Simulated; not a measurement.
A set of 12 reactions (silylene extrusion), with CCSD(T)/CBS values in kJ/mol:

```csv
reaction,ΔE
`C[Si](O)(Cl)Br` → `CBr` + `O[Si]Cl`,310.0
`CO[SiH](O)[GeH2][OH]` → `[OH][GeH3]` + `CO[Si]O`,143.0
`C[SiH](N)BF` → `NBF` + `C[SiH]`,112.0
`FC[SiH]([SiH3])S` → `FC[SiH3]` + `[SiH]S`,166.5
`C=C[SiH](O)O[SiH2]O` → `C=C[SiH](O)O` + `O[SiH]`,314.8
`C[SiH2][Al]([CH3])[Cl]` → `[CH3][Al]([CH3])[Cl]` + `[SiH2]`,230.8
`C[SiH](F)[SiH2]O` → `C[SiH2]F` + `O[SiH]`,165.1
`O[SiH](O)S[SiH](O)Cl` → `O[SiH](S)Cl` + `O[Si]O`,209.9
`CO[SiH2]S[SiH2]Cl` → `CO[SiH2]S` + `[SiH]Cl`,267.7
`CN(C)[SiH3]` → H₂ + `CN(C)[SiH]`,159.9
`[SiH3]C[Se][SiH3]` → `C[Se][SiH3]` + `[SiH2]`,233.2
`C[SiH](N)CN` → `NCN` + `C[SiH]`,333.7
```

Computed with an electronic-structure code on PBE0-D4/def2-TZVP structures; ΔE is electronic, products minus reactants. CCSD(T)/CBS is the MP2 limit (def2-TZVPP, def2-QZVPP) plus CCSD(T) − MP2 in def2-TZVPP, frozen cores. This one scheme is used for every species. Functionals use def2-TZVPP. B3LYP here is the variant with VWN-RPA as its local correlation; programs differ in this. For Br, Ge, Se outer-core shells are correlated without core-valence functions, which leaves a few kJ/mol of doubt a bond. Scalar relativity is left out up to krypton. Each species was taken in one conformer, which may not be the lowest.

Q: Give the mean, mean absolute and largest difference (level minus CCSD(T)/CBS, kJ/mol) for: PBE-D4, r2SCAN-D4, PBE0-D4, B3LYP-D4, B2PLYP, r2SCAN, PBE0, MP2/def2-TZVPP, CCSD/def2-TZVPP, CCSD(T)/def2-TZVPP, MP2/def2-QZVPP, SCS-MP2/def2-QZVPP, HF/CBS(def2), CCSD/CBS(def2). (Estimate.)

A: The calculation gave: 
| level | mean | mean absolute | largest |
| --- | --- | --- | --- |
| PBE-D4 | -3.4 | 8.4 | -19.9 |
| r2SCAN-D4 | 14.5 | 14.5 | 21.6 |
| PBE0-D4 | 9.8 | 9.8 | 20.9 |
| B3LYP-D4 | -7.3 | 7.3 | -17.9 |
| B2PLYP | -11.3 | 11.3 | -19.4 |
| r2SCAN | 11.4 | 11.4 | 19.4 |
| PBE0 | 0.0 | 6.0 | 14.1 |
| MP2/def2-TZVPP | 9.1 | 9.1 | 15.9 |
| CCSD/def2-TZVPP | -9.3 | 9.7 | -14.1 |
| CCSD(T)/def2-TZVPP | -7.2 | 7.2 | -10.9 |
| MP2/def2-QZVPP | 13.3 | 13.3 | 21.0 |
| SCS-MP2/def2-QZVPP | 2.4 | 3.6 | 7.7 |
| HF/CBS(def2) | -14.5 | 19.8 | -27.3 |
| CCSD/CBS(def2) | -2.2 | 3.2 | 5.8 |

The largest T1 diagnostic in the set is 0.016, for `[SiH]S` (customary mark 0.02).

CCSD(T)/CBS is a level of theory with its own doubt, and the functionals carry their triple-zeta basis error, so these figures describe this set and don't rank the functionals.

Wall-clock times of runs on species here (2 to 15 atoms): PBE-D4/def2-TZVPP single point (33 runs), 0.1 to 14 s each on 2 to 4 threads, plus one NVIDIA H100 GPU for 4 of the runs; B3LYP-D4/def2-TZVPP single point (33 runs), 0.1 to 13 s each on 2 to 4 threads, plus one NVIDIA H100 GPU for 4 of the runs; MP2/def2-QZVPP single point (22 runs), 6 to 74 s each on 2 to 4 threads, plus one NVIDIA H100 GPU for 4 of the runs; PBE0-D4/def2-TZVP vibrational analysis (25 runs), 0.15 s to 11 min each on 2 to 4 threads, plus one NVIDIA H100 GPU for one of the runs. They ran on various AMD EPYC, Arm Neoverse and Intel Xeon processors (where recorded). Some hosts and some GPUs were shared, and the program was a development build.
